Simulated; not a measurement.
Am I, 95 electrons, occupied as [Rn] 5f6.5 7s2 7p0.5 (fractional occupations, a model configuration).

Calculated with a radial shooting solver on a logarithmic mesh with Libxc functionals: scalar-relativistic Kohn-Sham, r2SCAN, spin-polarised, spherical densities, finite nucleus; open shells are filled with parallel spins first (spin-orbit coupling, left out, can overturn this in heavy ions); meta-GGA in the generalised Kohn-Sham scheme; Fermi nuclear charge, rms radius 5.9048 fm.

Energy parts (eV):
total: -826406.63
kinetic: 984086.06
electron-nucleus: -2102932.92
Hartree: 306063.62
exchange-correlation: -13623.39

Orbitals (lengths in bohr, moments of r in powers of bohr; <r^-3> diverges for s and p1/2; r(max) is where P^2 peaks):
orbital,occ.,eigenvalue (eV),<r^2>,<r^-3>,<r^4>,r(max)
1s down,1,-125540.9,0.0002390,-,1.651e-07,0.007661
1s up,1,-125540.9,0.0002390,-,1.651e-07,0.007661
2s down,1,-23805.33,0.003553,-,0.00002223,0.04594
2s up,1,-23805.32,0.003553,-,0.00002223,0.04594
2p down,3,-19558.46,0.003232,54530,0.00002091,0.03961
2p up,3,-19558.46,0.003232,54530,0.00002091,0.03961
3s up,1,-6090.193,0.02273,-,0.0007810,0.1302
3s down,1,-6089.190,0.02273,-,0.0007808,0.1302
3p up,3,-4916.347,0.02469,13420,0.0009552,0.1338
3p down,3,-4915.296,0.02469,13430,0.0009550,0.1338
3d up,5,-3942.536,0.02065,1443,0.0007425,0.1097
3d down,5,-3941.741,0.02064,1444,0.0007422,0.1096
4s up,1,-1591.042,0.1042,-,0.01549,0.2896
4s down,1,-1590.570,0.1042,-,0.01550,0.2896
4p up,3,-1206.693,0.1224,3592,0.02180,0.3107
4p down,3,-1206.391,0.1224,3589,0.02181,0.3108
4d up,5,-834.5614,0.1332,354.8,0.02722,0.3136
4d down,5,-834.1855,0.1332,354.5,0.02719,0.3137
4f up,7,-447.3729,0.1302,80.22,0.02990,0.2713
4f down,7,-446.5485,0.1300,80.17,0.02977,0.2715
5s up,1,-361.5623,0.4425,-,0.2738,0.5988
5s down,1,-358.7030,0.4390,-,0.2694,0.5971
5p up,3,-241.8875,0.5638,863.1,0.4529,0.6660
5p down,3,-237.8486,0.5586,877.6,0.4451,0.6635
5d up,5,-118.5668,0.7743,70.81,0.9047,0.7479
5d down,5,-113.5253,0.7689,72.15,0.8983,0.7445
6s up,1,-56.4225,2.122,-,6.468,1.265
6s down,1,-52.1285,2.205,-,7.057,1.274
6p up,3,-27.2785,3.277,140.8,16.20,1.513
6p down,3,-24.3482,3.478,128.6,18.63,1.535
5f up,6.5,-7.1043,2.028,7.661,9.556,0.9511
7s up,1,-5.1484,17.58,-,482.5,3.338
7s down,1,-4.4701,18.49,-,526.9,3.481
5f down,0,-2.2509,2.527,7.139,19.61,0.9520
7p up,0.5,-1.6676,35.88,8.635,2082,4.710
7p down,0,-0.9653,32.83,9.635,1634,4.778

The highest occupied level is 7p up at -1.668 eV. The configuration is held as typed, so some empty levels lie below it. The density falls to 0.001 e/bohr^3 at r = 5.42 bohr. The electron density at the nucleus is 8.749e+06 e/bohr^3 (large components only). Summed over all electrons, <r^2> = 108.3 bohr^2, which gives a Langevin (diamagnetic) susceptibility term of -85.8 x 10^-6 cm^3/mol.

Timing: the run behind this took 0.68 s of wall time on one thread (processor not recorded).
